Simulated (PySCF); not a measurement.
Molecule: `C(COBCl)CCl`, C3H7BCl2O.

Bonds (- single, = double, # triple, : aromatic): Cl1-B2, B2-O3, O3-C4, C4-C5, C5-C6, C6-Cl7. B2 carries H8; C4 carries H9, H10; C5 carries H11, H12; C6 carries H13, H14.

Frames of a GFN2-xTB Langevin trajectory at 300 K; GIAO PBE0/pcSseg-1 shieldings in PySCF 2.14, gas phase, non-relativistic; equivalent atoms averaged within each frame.

Chemical shifts δ = σref − σ; HCl for 35Cl (σref 949.78); 11B (σref 100.07) vs BF3·OEt2; 17O (σref 336.08) against H2O; 13C (σref 186.93) and 1H (σref 31.72) vs TMS, all at this level. The references are static minima.

Q: How do the shifts (ppm) fluctuate along the trajectory?

A: 
```csv
time (fs),Cl1,Cl7,B2,O3,C4,C6,C5,H8,H13/H14,H9/H10
optimised geometry,150,87,33.7,194.5,67.1,48.4,40.7,5.12,3.83,4.52
250,180,93,34.6,187.0,63.4,53.5,36.5,5.40,4.59,3.89
425,136,64,34.4,183.7,59.5,38.9,44.4,5.28,3.79,3.73
625,150,122,38.7,211.8,72.2,53.1,38.4,4.97,4.40,4.88
800,162,110,35.3,210.4,72.1,47.5,38.5,5.10,3.37,4.98
1000,158,121,37.4,207.7,68.4,49.5,53.3,6.27,3.19,4.88
mean of frames,157,102,36.1,200.1,67.1,48.5,42.2,5.40,3.87,4.47
standard deviation,16,24,1.9,13.6,5.6,5.9,6.9,0.51,0.62,0.61
```

5 frames give an uncertainty of the mean of about the standard deviation over 2.2 at best, since frames this close in time may not be independent; classical motion lacks zero-point vibration, and the reference would need the same averaging.

Timing: 6 timed runs behind this (PBE0/pcSseg-1 NMR shielding; inputs of 14 atoms) took 46 to 70 s of wall time each (median 51 s), on one thread of Intel Xeon at 2.5 GHz. The hosts were shared with other jobs.
